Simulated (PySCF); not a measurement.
A mixed set of molecules. Computed with PySCF 2.14.0, density-fitted response routines, TDDFT B3LYP/def2-SVPD, vertical, gas phase, core orbitals frozen in the response, def2 core potentials past Kr. Geometries: PBE0-D3(BJ)/def2-SVP; one conformer of each isolated species. Triplets are in the Tamm–Dancoff approximation. Atoms past krypton carry core potentials; spin–orbit coupling is left out.

Question: Rank by computed lowest singlet excitation energy, lowest first.
A. `C([C@@]1(C#N)CO[SiH2]C1)(F)F`
B. `[H][Zr]([H])([H])[H]`
C. `C[S][GeH2][PH2]`
D. `CC[N]=[Nb]([NH2])([NH2])[NH2]`
E. `N#C[Si@@H]1C[C@@H](F)OC[C@H]1F`
F. `C[O][Ge]([Cl])([Cl])[Cl]`

Answer: B (3.94 eV), D (4.80 eV), C (5.01 eV), F (5.44 eV), E (6.36 eV), A (6.73 eV).

```csv
SMILES,S1 (eV),gap (eV),HOMO (eV),f (S1),T1 (eV),S1 mainly
[H][Zr]([H])([H])[H],3.94,5.60,-8.31,0.000,3.65,H-2/H-1/H→L/L+1 (≥81%)
CC[N]=[Nb]([NH2])([NH2])[NH2],4.80,5.89,-6.20,0.000,4.44,H→L (74%)
C[S][GeH2][PH2],5.01,6.04,-6.58,0.005,4.67,H→L (77%)
C[O][Ge]([Cl])([Cl])[Cl],5.44,6.50,-8.76,0.004,5.17,H→L (98%)
N#C[Si@@H]1C[C@@H](F)OC[C@H]1F,6.36,7.23,-8.39,0.014,5.66,H→L (92%)
N#C[C@]1(C(F)F)CO[SiH2]C1,6.73,7.83,-8.32,0.001,6.22,H→L (94%)
```

H and L stand for HOMO and LUMO. A slash joins orbitals within 0.01 eV of each other, whose weights are summed (≥ marks a lower bound).

Timing: 6 timed runs behind this (TDDFT B3LYP/def2-SVPD; inputs of 5 to 18 atoms) took 5.4 s to 10 min of wall time each (median 78 s), on one thread of various AMD EPYC, Arm Neoverse and Intel Xeon processors (where recorded). Some hosts were shared with other jobs, which can slow a run.
